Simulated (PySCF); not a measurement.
Precursor series Hf Cl-OCH3. Gas-phase values, no solvent. One relaxed conformer stands for each flexible species; it need not be the lowest.

The HOMO–LUMO gap from two functionals at the same geometries (BP86-D3(BJ)/def2-SVP), both in PySCF: PBE-D3(BJ)/def2-TZVP and TPSSh-D3(BJ)/def2-TZVP. 

```csv
species,TPSSh-D3(BJ)/def2-TZVP (eV)
0 of 4 Cl replaced by OCH3,6.31
1 of 4 Cl replaced by OCH3 ([Hf(Cl)3(OCH3)]),6.51
3 of 4 Cl replaced by OCH3 ([Hf(Cl)(OCH3)3]),6.97
```

Question: What does PBE-D3(BJ)/def2-TZVP give for each?

Answer: 
- 0 of 4 Cl replaced by OCH3: 5.26
- 1 of 4 Cl replaced by OCH3 ([Hf(Cl)3(OCH3)]): 5.40
- 3 of 4 Cl replaced by OCH3 ([Hf(Cl)(OCH3)3]): 5.76
Over these rows, drawn at random from the members with no instability flagged (it was tested for open shells, ions and some series alone), PBE minus TPSSh-D3(BJ): mean -1.12 eV, from -1.21 eV to -1.05 eV.
